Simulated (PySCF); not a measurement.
C2H4Br2OSi.
Numbering: `[Br:1]/[CH:2]=[CH:3]\[O:4][SiH2:5][Br:6]` (hydrogens: H7 on C2; H8 on C3; H9, H10 on Si5)

Geometry (PBE0-D3(BJ)/def2-SVP, Å), atoms numbered from 1 in this order:
```xyz
10
C2H4Br2OSi angstrom
Br     0.638    0.263   -0.147
C      1.120   -1.325   -1.025
C      0.252   -2.291   -1.343
O     -1.062   -2.341   -1.127
Si    -2.254   -1.368   -0.459
Br    -4.111   -2.541   -0.760
H      2.179   -1.415   -1.263
H      0.633   -3.183   -1.851
H     -2.064   -1.201    1.001
H     -2.410   -0.100   -1.207
```

Computed, not measured: PBE0-D3(BJ)/def2-SVP geometry optimisation, gas phase (PySCF 2.14.0).

Masses are those of the commonest isotopes; rigid-rotor values at the optimised geometry. The values belong to one conformer with, in the numbering `[Br:1]/[CH:2]=[CH:3]\[O:4][SiH2:5][Br:6]`, C2–C3–O4–Si5 1°, C3–O4–Si5–Br6 178°.

(1) Give the principal moments of inertia and the rotational constants in MHz.

(2) Classify the top.

(3) What does the inertial defect say?

(4) Give the other two planar moments, Paa and Pbb, and the rms extents of the mass along the axes.

(5) List the rotational levels J(Ka,Kc) to J = 4 (MHz).

(6) Predict some low-J microwave lines.

## Answers

(1) Ia = 129.49, Ib = 1314.94, Ic = 1438.13 u·Å²; 505379 MHz·u·Å²/I gives A = 3903, B = 384.3, C = 351.4 MHz.

(2) A near-prolate asymmetric top. Ray's parameter κ = (2B − A − C)/(A − C) = -0.981; −1 is the prolate and +1 the oblate limit.

(3) Not planar: Δ = Ic − Ia − Ib = -6.30 u·Å². For a rigid frame Δ = −2 Σ m c², so Σ m c² = 3.15 u·Å² lies off the ab plane: 3.13 from hydrogen and 0.02 from heavier atoms. The atom farthest from that plane is 1.27 Å away.

(4) Paa = Σ m a² = (Ib + Ic − Ia)/2 = 1311.79 and Pbb = Σ m b² = (Ia + Ic − Ib)/2 = 126.34 u·Å². With the mass M = 229.84 u, the rms extents √(P/M) along a, b and c are 2.39, 0.74, 0.12 Å.

(5) Above 0(0,0):
J = 1: 1(0,1) 736, 1(1,1) 4254, 1(1,0) 4287
J = 2: 2(0,2) 2207, 2(1,2) 5693, 2(1,1) 5791, 2(2,1) 16347, 2(2,0) 16347
J = 3: 3(0,3) 4413, 3(1,3) 7850, 3(1,2) 8048, 3(2,2) 18554, 3(2,1) 18555, 3(3,1) 36228, 3(3,0) 36228
J = 4: 4(0,4) 7354, 4(1,4) 10727, 4(1,3) 11056, 4(2,3) 21497, 4(2,2) 21500, 4(3,2) 39172, 4(3,1) 39172, 4(4,1) 63915, 4(4,0) 63915
The levels of one J sum to (2J + 1)J(J + 1)(A + B + C)/3.

(6) The dipole components are |μa| = 1.54 D, |μb| = 0.68 D, |μc| = 0.01 D. Intensities carry the squares of the components, which stand as 1.00 : 0.20 : 0.00 (a : b : c). Some of the stronger lines:

```tsv
type	branch	J(Ka,Kc)	MHz	lower level (cm⁻¹)
a	R	1(0,1) ← 0(0,0)	736	0.000
a	R	2(1,2) ← 1(1,1)	1439	0.142
a	R	3(0,3) ← 2(0,2)	2206	0.074
a	R	3(2,1) ← 2(2,0)	2208	0.545
b	Q	1(1,0) ← 1(0,1)	3551	0.025
b	Q	2(1,1) ← 2(0,2)	3584	0.074
b	Q	3(1,2) ← 3(0,3)	3635	0.147
b	R	1(1,1) ← 0(0,0)	4254	0.000
b	R	3(1,3) ← 2(0,2)	5643	0.074
b	Q	3(2,1) ← 3(1,2)	10507	0.268
b	Q	2(2,1) ← 2(1,2)	10654	0.190
b	R	2(2,1) ← 1(1,0)	12060	0.143
b	R	2(2,0) ← 1(1,1)	12093	0.142
b	R	3(2,2) ← 2(1,1)	12762	0.193
b	R	3(2,1) ← 2(1,2)	12862	0.190
b	Q	3(3,0) ← 3(2,1)	17673	0.619
b	Q	3(3,1) ← 3(2,2)	17674	0.619
b	R	3(3,1) ← 2(2,0)	19881	0.545
```

PBE0-D3(BJ)/def2-SVP frequencies: not computed here. These are rigid-rotor constants of the computed structure; measured ground-state constants (B0) also hold zero-point vibration. Quadrupole hyperfine structure (79Br) is left out.

On one thread of an Intel Xeon 6975P-C, shared host with 192 logical CPUs at a one-minute load of 41, this took 72 s wall and 0.61 GiB of memory at its peak. These figures are those of the optimisation.
